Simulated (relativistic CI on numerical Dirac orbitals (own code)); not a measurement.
## Energy levels of Md²⁹⁺

These numbers are calculated, not measured: Dirac-Coulomb-Breit CI, separate exchange-only KLI orbitals for each configuration, QED by a radiative potential, unscaled Slater integrals (own radial code, finite nucleus).

Configurations in the expansion (outside the closed core [Kr] 4d10 4f14): 5s2.5p6.5d4, 5s2.5p6.5d3.5f, 5s2.5p5.5d5, 5s2.5p6.5d3.6s, 5s2.5p6.5d3.5g, 5s.5p6.5d5, 5s2.5p6.5d3.6p, 5s2.5p6.5d2.5f.6s, 5s.5p6.5d4.5f, 5s2.5p6.5d2.6s.6p, 5s2.5p6.5d3.6d, 5s2.5p6.5d2.6s2, 5s2.5p6.5d.5f.6s2, 5s2.5p6.5d.5g.6s2, 5s2.5p6.5d.6s2.6p, 5p6.5d6, 5p5.5d7. Double excitations out of closed p, d and f shells are left out; levels of such configurations are missing from the list, as are those of other unlisted configurations, and high levels can miss mixing partners.

The lowest level is 5s2.5p6.5d4 3P_0, with 60 % of that term; Hund's rules for 5s2.5p6.5d4 give 5D with J = 0, of which the calculation keeps J, while another term leads.

```
No.  Configuration  Term  J  E (cm⁻¹)   %  Lifetime (s)
  1    5s2.5p6.5d4    3P  0         0  60              
  2    5s2.5p6.5d4    5D  1    140754  57      1.46e-05
  3    5s2.5p6.5d4    3F  4    170910  28              
  4    5s2.5p6.5d4    5D  2    175216  33      1.23e-03
  5    5s2.5p6.5d4    3F  3    182801  30      5.36e-02
  6    5s2.5p6.5d4    5D  0    302020  67      5.89e-06
  7    5s2.5p6.5d4    5D  2    303377  53      8.29e-06
  8    5s2.5p6.5d4    3H  4    310889  40      1.43e-05
  9    5s2.5p6.5d4    5D  3    313343  49      1.44e-05
 10    5s2.5p6.5d4    3H  5    324867  67      2.83e-05
 11    5s2.5p6.5d4    3D  1    332759  42      1.45e-05
 12    5s2.5p6.5d4    1I  6    333635  54      2.28e-02
 13    5s2.5p6.5d4    3F  3    341058  45      2.13e-05
 14    5s2.5p6.5d4    3G  4    344184  54      6.75e-05
 15    5s2.5p6.5d4    3F  2    346283  33      4.57e-05
 16    5s2.5p6.5d4    3F  2    375044  51      1.11e-05
 17    5s2.5p6.5d4    3F  4    386092  65      3.96e-05
 18    5s2.5p6.5d4    1D  2    413077  44      1.41e-04
 19    5s2.5p6.5d4    3P  0    448635  55      2.78e-05
 20    5s2.5p6.5d4    5D  4    473393  39      6.60e-06
 21    5s2.5p6.5d4    3F  3    475321  42      5.88e-06
 22    5s2.5p6.5d4    3D  1    486220  49      4.72e-06
 23    5s2.5p6.5d4    3G  5    491470  67      1.19e-05
 24    5s2.5p6.5d4    3H  6    494513  54      1.40e-05
 25    5s2.5p6.5d4    3F  2    507843  46      7.34e-06
 26    5s2.5p6.5d4    3D  3    512963  36      9.86e-06
 27    5s2.5p6.5d4    1S  0    529323  74      1.27e-05
 28    5s2.5p6.5d4    3P  1    544038  89      8.16e-06
 29    5s2.5p6.5d4    3F  3    545268  64      1.16e-05
 30    5s2.5p6.5d4    1G  4    548819  65      1.00e-05
 31    5s2.5p6.5d4    1D  2    555410  59      1.11e-05
 32    5s2.5p6.5d4    3F  4    658277  46      4.55e-06
 33    5s2.5p6.5d4    1D  2    679415  33      4.43e-06
 34    5s2.5p6.5d4    3P  0    736009  54      3.56e-06
 35    5p5.5d5(4P)   5D°  4   1175180  32      1.58e-10
 36    5p5.5d5(2D)   3P°  2   1193570  24      1.42e-10
 37    5p5.5d5(2D)   3D°  3   1220501  28      1.59e-10
 38    5p5.5d5(2F)   3D°  1   1256598  32      5.02e-12
 39    5p5.5d5(6S)   7P°  4   1305139  40      1.50e-10
 40    5s2.5p5.5d5   5P°  3   1326142  22      1.04e-10
 41    5p5.5d5(4D)   5F°  5   1329946  35      1.30e-10
 42    5p5.5d5(4D)   5P°  2   1332815  20      4.21e-11
 43    5p5.5d5(4G)   5G°  6   1334639  36      1.94e-10
 44    5p5.5d5(4D)   5P°  1   1337793  38      1.61e-10
 45    5p5.5d5(4P)   5D°  3   1340432  28      5.08e-11
```

Energies count from the lowest computed level; ° marks odd parity; lifetimes are radiative, by E1, M1, E2, M2, E3 decay to levels of this space only; some are left blank where a channel outside the calculation adds to the decay or the decay crosses a small, uncertain gap. Percentages are summed over parent terms; the parents shown are those of the largest component, closed shells are left out there.

The mean weight of the leading LS term, summed over parents, in these 45 levels is 46 %, and that of the leading jj configuration (from the same eigenvectors) 95 %, so jj coupling describes them better and the LS labels are nominal.

At this charge energies of transitions that change n are usually good to better than 1 %, and those within a shell (Δn = 0) to a few per cent. Terms inside the open d or f shell come out 10 to 20 % too wide with unscaled integrals.

LS names give the leading component of a level, which can be under half, so a name can repeat, a term be missing and a line seem to break the LS rules.

The calculation behind this needed 3.6 s of wall time on one thread of Arm Neoverse N1. The host was shared with other jobs.
